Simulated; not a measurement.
The gradient vanishes at this geometry of H4S2Si2 (point group C2v).

```xyz
8

Si     1.1911    -0.0998    -0.0127
Si    -1.1107    -0.4361     0.0711
S     -1.3261     1.7006    -0.1639
S      0.7699     2.0068    -0.2403
H      1.9273    -0.6592    -1.1769
H      1.9753    -0.3911     1.2164
H     -1.7374    -1.1945    -1.0436
H     -1.6894    -0.9265     1.3498
```
Charge 0, spin multiplicity 1.

### Question
Is this stationary point a minimum or a saddle point for PBE0/def2-TZVP, restricted? Give the evidence from the Hessian.

### Answer
First-order saddle, 65i cm⁻¹. Harmonic wavenumbers (cm⁻¹): 65i, 253, 342, 448, 485, 492, 522, 538, 609, 617, 697, 787, 942, 955, 2212, 2218, 2219, 2226. The lowest imaginary mode moves mainly H7, H8, H6, H5, S3. Stepping along it and relaxing lowers the energy by 4.08 kJ/mol: the bonds are kept (that point against this one: another conformation, Si–S–S–Si torsions 30° against 0°), and the point group is then C2 (minimum).
